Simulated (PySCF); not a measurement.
Here is a job for PySCF.
```python
from pyscf import gto, scf, cc

mol = gto.M(
    atom='''
C     0.00859981    0.11875871    0.57248872
C    -0.00143965    1.27626184   -0.33631803
C    -0.00626636   -1.21946615   -0.19912254
H    -0.87341984    0.13932142    1.21910748
H     0.90303160    0.13749860    1.20008292
H    -0.00400951   -2.05308670    0.49917252
H     0.91665154    1.68468422   -0.71181277
H    -0.92204222    1.61701380   -0.76917593
H    -0.89542612   -1.28462620   -0.82122352
H     0.86985171   -1.29413156   -0.83843964
''',
    basis='sto-3g',
    spin=1,
    verbose=5,
)

mf = scf.UHF(mol)
mf.kernel()

mycc = cc.CCSD(mf)
mycc.level_shift = 0.2
mycc.kernel()
print('E(CCSD) = %.10f' % mycc.e_tot)
```

What does this run give for the SCF-reference Mulliken (on the basis functions themselves) charges in atom order, SCF-reference HOMO energy, MP2 correlation energy, total energy, coupled-cluster correlation energy (without the perturbative part)?


* **SCF-reference Mulliken (on the basis functions themselves) charges in atom order**: C1 -0.11, C2 -0.11, C3 -0.17, H4 0.06, H5 0.06, H6 0.06, H7 0.05, H8 0.05, H9 0.06, H10 0.06
* **SCF-reference HOMO energy**: -8.47 eV
* **MP2 correlation energy**: -0.1392 Eh
* **total energy**: -116.430843 Ha
* **coupled-cluster correlation energy (without the perturbative part)**: -0.1905 Eh

These values belong to the state on which the SCF converged, which isn't shown to be the lowest.
